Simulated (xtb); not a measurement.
ClTl, singlet, neutral, at the GFN2-xTB geometry of its anion and not relaxed for the neutral molecule, so the bond is too long (such geometries of metal compounds can be far from the true shape).

The xtb input:
```
$ xtb mol.xyz --gfn 2 --chrg 0 --uhf 0 --json

# file mol.xyz
2

Tl    -0.00000000    -0.00000000    -0.47641043
Cl     0.00000000     0.00000000     2.26995558
```

**Question.** What is the computed HOMO-LUMO gap (GFN2-xTB run with xtb)?

**Answer.** 6.04 eV

**Question.** Estimate the dipole moment that GFN2-xTB returns for this input.

**Answer.** 8.65 D
